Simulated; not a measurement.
Reactions of CH9AlOSi2 (`[CH3][Al]([SiH3])[O][SiH3]`).

Isolated molecules relaxed with PBE0-D4/def2-TZVP; ΔE leaves out vibrations. CCSD(T)/CBS is the MP2 limit (def2-TZVPP, def2-QZVPP) plus CCSD(T) − MP2 in def2-TZVPP, frozen cores. Functionals use def2-TZVPP. B3LYP here is the variant with VWN-RPA as its local correlation; programs differ in this. Elements past krypton have def2 core potentials. For Br, Ga, Sn outer-core shells are correlated without core-valence functions, which leaves a few kJ/mol of doubt a bond. Scalar relativity is left out up to krypton. Each species was taken in one conformer, which may not be the lowest.

```json
{"reaction": "`[CH3][Al]([SiH3])[O][SiH3]` + `C[O][SnH]([Cl])[Cl]` → `[CH3][Al]([SiH3])[Cl]` + `C[O][SnH]([Cl])[O][SiH3]`", "CCSD(T)/CBS(def2) (kJ/mol)": "37"}
{"reaction": "`[CH3][Al]([SiH3])[O][SiH3]` + `N=[C]([AlH2])[SiH3]` → `[CH3][Al]([AlH2])[SiH3]` + `N=C([SiH3])O[SiH3]`", "CCSD(T)/CBS(def2) (kJ/mol)": "?"}
{"reaction": "`[CH3][Al]([SiH3])[O][SiH3]` + `C=NC=N` → `C=N/C=N/[SiH3]` + `[CH3][AlH][O][SiH3]`", "CCSD(T)/CBS(def2) (kJ/mol)": "-30"}
{"reaction": "`[CH3][Al]([SiH3])[O][SiH3]` + `C[O][Ga]([OH])[Br]` → `C[O][Ga]([Br])[O][SiH3]` + `[CH3][AlH][O][SiH3]`", "CCSD(T)/CBS(def2) (kJ/mol)": "-90"}
{"reaction": "`[CH3][Al]([SiH3])[O][SiH3]` + `N[Si](O)([SiH3])[SiH3]` → `[CH3][Al]([SiH3])[SiH3]` + `N[Si](O)([SiH3])O[SiH3]`", "CCSD(T)/CBS(def2) (kJ/mol)": "?"}
{"reaction": "`[CH3][Al]([SiH3])[O][SiH3]` + `BN[SiH3]` → `BN([SiH3])[SiH3]` + `[CH3][AlH][O][SiH3]`", "CCSD(T)/CBS(def2) (kJ/mol)": "-33"}
{"reaction": "`[CH3][Al]([SiH3])[O][SiH3]` + `O[Si]Br` → `[SiH3]O[Si]Br` + `[CH3][Al]([OH])[SiH3]`", "CCSD(T)/CBS(def2) (kJ/mol)": "10"}
{"reaction": "`[CH3][Al]([SiH3])[O][SiH3]` + `[CH3][AlH][SnH3]` → `[CH3][Al]([CH3])[SnH3]` + `[SiH3][O][AlH][SiH3]`", "CCSD(T)/CBS(def2) (kJ/mol)": "2"}
{"reaction": "`[CH3][Al]([SiH3])[O][SiH3]` + `CC(C)C(C)C` → `[SiH3][O][AlH][SiH3]` + `CCC(C)C(C)C`", "CCSD(T)/CBS(def2) (kJ/mol)": "?"}
{"reaction": "`[CH3][Al]([SiH3])[O][SiH3]` + `BCCN` → `[BH2][Al]([SiH3])[O][SiH3]` + `CCCN`", "CCSD(T)/CBS(def2) (kJ/mol)": "75"}
```

**Question.** Fill in the missing values. (Estimate.)

**Answer.** The program gave: `[CH3][Al]([SiH3])[O][SiH3]` + `N=[C]([AlH2])[SiH3]` → `[CH3][Al]([AlH2])[SiH3]` + `N=C([SiH3])O[SiH3]`: +162.8 kJ/mol; `[CH3][Al]([SiH3])[O][SiH3]` + `N[Si](O)([SiH3])[SiH3]` → `[CH3][Al]([SiH3])[SiH3]` + `N[Si](O)([SiH3])O[SiH3]`: +17.3 kJ/mol; `[CH3][Al]([SiH3])[O][SiH3]` + `CC(C)C(C)C` → `[SiH3][O][AlH][SiH3]` + `CCC(C)C(C)C`: +50.8 kJ/mol.

Largest T1 diagnostic: 0.015, for `C=N/C=N/[SiH3]`.

Wall-clock times of runs on species here (4 to 23 atoms): PBE0-D4/def2-TZVPP single point (28 runs), 1 to 12 s each on 2 to 4 threads, plus one NVIDIA H100 GPU for 7 of the runs; MP2/def2-QZVPP single point (28 runs), 3.8 to 44 s each on 2 to 4 threads, plus one NVIDIA H100 GPU for 7 of the runs; PBE0-D4/def2-TZVP relaxation (28 runs), 9 s to 3.7 min each on 2 to 4 threads, plus one NVIDIA H100 GPU for 8 of the runs; CCSD(T)/def2-TZVPP single point (28 runs), 4 s to 8.2 min each on 2 to 4 threads, plus one NVIDIA H100 GPU for 8 of the runs; PBE0-D4/def2-TZVP vibrational analysis (16 runs), 32 s to 9.2 min each on 2 to 4 threads, plus one NVIDIA H100 GPU for 2 of the runs. They ran on various AMD EPYC, Arm Neoverse and Intel Xeon processors (where recorded). Some hosts and some GPUs were shared with other jobs. The program was a development build.
